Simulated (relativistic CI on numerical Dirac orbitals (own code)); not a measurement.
# Pa IX: computed level list

Calculated at this level of theory: Dirac-Coulomb-Breit CI, orbitals from a KLI potential per configuration, model QED, unscaled Slater integrals (own radial code, finite nucleus).

Configuration list (outside the closed core [Xe] 4f14): 5d¹⁰6s²6p³, 5d¹⁰6s²6p²5f, 5d¹⁰6s6p⁴, 5d¹⁰6s²6p²6d, 5d¹⁰6p⁵, 5d¹⁰6s²6p5f6d, 5d¹⁰6s6p³6d, 5d¹⁰6s²6p²6f, 5d¹⁰6s²6p²7s, 5d¹⁰6s6p³5f, 5d¹⁰6s²6p5f7s, 5d¹⁰6s6p²5f², 5d¹⁰6s²6p²6g, 5d¹⁰6p⁴5f, 5d¹⁰6s²6p²7p, 5d¹⁰6s6p³6f, 5d⁹6s²6p³5f, 5d¹⁰6s²6p5f5g, 5d¹⁰6p⁴6d, 5d¹⁰6s6p³6g, 5d¹⁰6s²6p²7d, 5d¹⁰6s²6p²5g, 5d¹⁰6s6p²6d², 5d¹⁰6s6p³7s, 5d¹⁰6s²6p6d6f, 5d¹⁰6s²6p5f², 5d¹⁰6s²5f³, 5d¹⁰6s²5f²6d, 5d¹⁰6s6p5f²6d, 5d¹⁰6s²5f²6f, 5d¹⁰6s²5f²7s, 5d¹⁰6s²6p6d², 5d¹⁰6s²5f6d², 5d¹⁰6s²6d³, 5d¹⁰6s6p6d³, 5d¹⁰6s²6d²6f, 5d¹⁰6s²6d²7s, 5d¹⁰6p³5f², 5d¹⁰6p²5f³, 5d¹⁰6p²5f²6d, 5d¹⁰6p²5f²6f, 5d¹⁰6p²5f²7s, 5d¹⁰6s²6p6f², 5d¹⁰6s²5f6f², 5d¹⁰6s²6d6f², 5d¹⁰6s6p6d6f², 5d¹⁰6s²6f³, 5d¹⁰6s²6f²7s, 5d¹⁰6s²6p7s², 5d¹⁰6s²5f7s², 5d¹⁰6s²6d7s², 5d¹⁰6s6p6d7s², 5d¹⁰6s²6f7s². Double excitations out of closed p, d and f shells are left out; levels of such configurations are missing from the list, as are those of other unlisted configurations, and high levels can miss mixing partners. These lack a partner that the ground configuration has and come out too high: 5d⁹6s²6p³5f, 5d¹⁰6s6p³5f, 5d¹⁰6s²6p²6g, 5d¹⁰6s²6p²7p, 5d¹⁰6s6p³6f.

The lowest level is 5d¹⁰6s²6p³ ²P°3/2, with 42 % of that term; Hund's rules for 5d¹⁰6s²6p³ give ⁴S° with J = 3/2, of which the calculation keeps J, while another term leads.

| No. | Configuration | Term | J | E (cm⁻¹) | % | jj configuration (%) |
| --- | --- | --- | --- | --- | --- | --- |
| 1 | 5d¹⁰6s²6p³ | ²P° | 3/2 | 0 | 42 | 6p3/2 (97) |
| 2 | 5d¹⁰6s²6p³ | ⁴S° | 3/2 | 77479 | 51 | 6p1/2 6p3/2^2 (96) |
| 3 | 5d¹⁰6s²6p³ | ²D° | 5/2 | 84642 | 75 | 6p1/2 6p3/2^2 (75) |
| 4 | 6p²(3P)5f | ⁴G° | 5/2 | 99185 | 32 | 6p1/2^2 5f5/2 (76) |
| 5 | 5d¹⁰6s²6p³ | ²P° | 1/2 | 102968 | 96 | 6p1/2 6p3/2^2 (96) |
| 6 | 6p²(1S)5f | ²F° | 7/2 | 106125 | 29 | 6p1/2^2 5f7/2 (96) |
| 7 | 6p²(1D)5f | ²G° | 7/2 | 172121 | 50 | 6p1/2 6p3/2 5f5/2 (95) |
| 8 | 6p²(3P)5f | ⁴G° | 5/2 | 173913 | 43 | 6p1/2 6p3/2 5f5/2 (96) |
| 9 | 5d¹⁰6s²6p³ | ²P° | 3/2 | 176068 | 26 | 6p1/2 6p3/2 5f5/2 (53) |
| 10 | 6p²(3P)5f | ⁴D° | 7/2 | 180669 | 50 | 6p1/2 6p3/2 5f7/2 (74) |
| 11 | 6p²(3P)5f | ⁴G° | 9/2 | 180803 | 69 | 6p1/2 6p3/2 5f7/2 (56) |
| 12 | 6p²(3P)5f | ⁴F° | 3/2 | 181852 | 53 | 6p1/2 6p3/2 5f5/2 (71) |
| 13 | 6p²(3P)5f | ⁴F° | 9/2 | 184351 | 44 | 6p1/2 6p3/2 5f7/2 (70) |
| 14 | 6p²(3P)5f | ²D° | 5/2 | 185521 | 38 | 6p1/2 6p3/2 5f7/2 (94) |
| 15 | 6p²(1D)5f | ²F° | 5/2 | 189151 | 49 | 6p1/2 6p3/2 5f5/2 (93) |
| 16 | 6p²(1D)5f | ²F° | 7/2 | 191280 | 50 | 6p1/2 6p3/2 5f7/2 (79) |
| 17 | 6p²(1D)5f | ²H° | 11/2 | 192365 | 51 | 6p1/2 6p3/2 5f7/2 (96) |
| 18 | 6p²(3P)5f | ⁴D° | 1/2 | 196575 | 55 | 6p1/2 6p3/2 5f5/2 (92) |
| 19 | 6p²(3P)5f | ²F° | 7/2 | 196809 | 49 | 6p1/2 6p3/2 5f5/2 (57) |
| 20 | 6p²(3P)5f | ⁴D° | 3/2 | 197054 | 40 | 6p1/2 6p3/2 5f5/2 (57) |
| 21 | 6p²(3P)5f | ²G° | 9/2 | 197536 | 56 | 6p1/2 6p3/2 5f7/2 (68) |
| 22 | 6p²(3P)5f | ²F° | 5/2 | 204812 | 54 | 6p1/2 6p3/2 5f7/2 (95) |
| 23 | 6p²(3P)5f | ²D° | 3/2 | 205313 | 60 | 6p1/2 6p3/2 5f7/2 (77) |
| 24 | 6p²(3P)6d | ⁴F | 3/2 | 215909 | 35 | 6p1/2^2 6d3/2 (89) |
| 25 | 6s6p⁴(3P) | ⁴P | 5/2 | 220826 | 55 | 6s 6p3/2^2 (68) |
| 26 | 6p²(3P)6d | ⁴F | 5/2 | 243986 | 21 | 6p1/2^2 6d5/2 (68) |
| 27 | 6s6p⁴(1S) | ²S | 1/2 | 254454 | 44 | 6s 6p3/2^2 (81) |
| 28 | 6s6p⁴(1D) | ²D | 3/2 | 255639 | 28 | 6s 6p3/2^2 (69) |
| 29 | 6p²(1D)5f | ²F° | 5/2 | 267560 | 36 | 6p3/2^2 5f5/2 (91) |
| 30 | 6p²(3P)5f | ⁴F° | 7/2 | 268529 | 27 | 6p3/2^2 5f5/2 (62) |
| 31 | 6p5f²(3H) | ⁴I° | 9/2 | 268546 | 54 | 6p1/2 5f5/2^2 (86) |
| 32 | 6p²(1D)5f | ²D° | 3/2 | 270100 | 44 | 6p3/2^2 5f5/2 (75) |
| 33 | 6p²(3P)5f | ⁴F° | 9/2 | 271728 | 43 | 6p3/2^2 5f7/2 (87) |
| 34 | 6p²(3P)5f | ⁴G° | 11/2 | 274130 | 46 | 6p3/2^2 5f7/2 (83) |
| 35 | 6p²(3P)5f | ²G° | 9/2 | 277777 | 38 | 6p3/2^2 5f5/2 (79) |
| 36 | 6p²(1D)5f | ²P° | 1/2 | 278278 | 49 | 6p3/2^2 5f5/2 (87) |
| 37 | 6p5f²(3F) | ⁴G° | 5/2 | 279473 | 63 | 6p1/2 5f5/2^2 (60) |
| 38 | 6p5f²(3H) | ⁴I° | 11/2 | 279636 | 52 | 6p1/2 5f5/2 5f7/2 (91) |
| 39 | 6p5f²(3H) | ²G° | 7/2 | 281162 | 29 | 6p1/2 5f5/2 5f7/2 (66) |
| 40 | 6p5f²(3F) | ²G° | 9/2 | 281380 | 30 | 6p1/2 5f5/2 5f7/2 (86) |
| 41 | 6p5f²(3F) | ⁴G° | 7/2 | 283026 | 31 | 6p1/2 5f5/2 5f7/2 (44) |
| 42 | 6p²(1D)5f | ²D° | 5/2 | 283046 | 26 | 6p3/2^2 5f7/2 (45) |
| 43 | 6p²(1D)5f | ²P° | 3/2 | 283160 | 40 | 6p3/2^2 5f7/2 (78) |
| 44 | 6p5f²(3F) | ⁴F° | 3/2 | 287856 | 36 | 6p1/2 5f5/2 5f7/2 (45) |
| 45 | 6p²(1D)5f | ²D° | 5/2 | 288132 | 20 | 6p1/2 5f5/2 5f7/2 (53) |
| 46 | 6p5f²(3H) | ²I° | 13/2 | 288651 | 33 | 6p1/2 5f7/2^2 (55) |
| 47 | 6p5f²(3H) | ⁴G° | 11/2 | 289137 | 50 | 6p1/2 5f7/2^2 (83) |
| 48 | 6p²(3P)5f | ²F° | 7/2 | 290564 | 19 | 6p1/2 5f5/2^2 (30) |
| 49 | 6p5f²(3H) | ⁴G° | 9/2 | 291646 | 35 | 6p1/2 5f5/2 5f7/2 (84) |
| 50 | 6p²(1D)6d | ²F | 5/2 | 293916 | 42 | 6p1/2 6p3/2 6d3/2 (85) |
| 51 | 6p5f²(3F) | ⁴D° | 7/2 | 294715 | 31 | 6p1/2 5f5/2 5f7/2 (39) |
| 52 | 6p²(3P)6d | ⁴F | 3/2 | 295035 | 28 | 6p1/2 6p3/2 6d3/2 (85) |
| 53 | 6p5f²(1G) | ²F° | 7/2 | 295498 | 36 | 6p1/2 5f7/2^2 (50) |
| 54 | 6p²(3P)6d | ⁴D | 1/2 | 295963 | 69 | 6p1/2 6p3/2 6d3/2 (88) |
| 55 | 6p5f²(3P) | ⁴P° | 1/2 | 297245 | 44 | 6p1/2 5f5/2 5f7/2 (96) |
| 56 | 6p5f²(1G) | ²H° | 9/2 | 297411 | 41 | 6p1/2 5f7/2^2 (90) |
| 57 | 6p²(1S)5f | ²F° | 5/2 | 297894 | 70 | 6p3/2^2 5f5/2 (71) |
| 58 | 6p5f²(3P) | ⁴D° | 3/2 | 298196 | 38 | 6p1/2 5f5/2 5f7/2 (54) |
| 59 | 6p5f²(3P) | ⁴D° | 1/2 | 300662 | 63 | 6p1/2 5f5/2^2 (67) |
| 60 | 6s6p⁴(3P) | ⁴P | 3/2 | 300801 | 39 | 6s 6p1/2 6p3/2^3 (48) |
| 61 | 6p²(1S)5f | ²F° | 7/2 | 300867 | 50 | 6p3/2^2 5f7/2 (60) |
| 62 | 6p²(3P)6d | ⁴F | 7/2 | 301771 | 39 | 6p1/2 6p3/2 6d3/2 (65) |
| 63 | 6p5f²(1D) | ²F° | 5/2 | 303104 | 27 | 6p1/2 5f5/2 5f7/2 (64) |
| 64 | 6p5f²(1I) | ²K° | 13/2 | 303159 | 56 | 6p1/2 5f5/2 5f7/2 (56) |
| 65 | 6p5f²(1D) | ²P° | 3/2 | 306857 | 32 | 6p1/2 5f7/2^2 (88) |
| 66 | 6p5f²(1I) | ²I° | 11/2 | 306906 | 52 | 6p1/2 5f5/2 5f7/2 (80) |
| 67 | 6p5f²(1D) | ²F° | 5/2 | 308193 | 29 | 6p1/2 5f7/2^2 (84) |
| 68 | 6p²(3P)6d | ⁴D | 7/2 | 308532 | 48 | 6p1/2 6p3/2 6d5/2 (87) |
| 69 | 6p²(1D)6d | ²D | 5/2 | 309733 | 25 | 6p1/2 6p3/2 6d5/2 (59) |
| 70 | 6p5f²(3P) | ⁴S° | 3/2 | 309737 | 31 | 6p1/2 5f5/2 5f7/2 (79) |

Energies count from the lowest computed level; ° marks odd parity. Percentages are summed over parent terms; the parents shown are those of the largest component, closed shells are left out there. Filled j subshells are mostly left out of the jj labels.

The mean weight of the leading LS term, summed over parents, in these 70 levels is 43 %, and that of the leading jj configuration (from the same eigenvectors) 74 %, so jj coupling describes them better and the LS labels are nominal.

At this charge configurations can still be misplaced by up to about 7 % of their energy. Levels and lines within the n = 5 or 6 shells can be off by up to 10 % or somewhat more, and those that change n by about 2 %, since core polarisation is missing. Levels that differ in their count of f electrons can be misplaced by several ten thousand cm⁻¹, since the correlation energy of f electrons is missing or only estimated; rates across such gaps can be off by orders of magnitude.

LS names give the leading component of a level, which can be under half, so a name can repeat, a term be missing and a line seem to break the LS rules.

Timing: the run behind this needed 15 s of wall time on one thread of Intel Xeon Platinum 8559C (Emerald Rapids). The host was shared with other jobs.
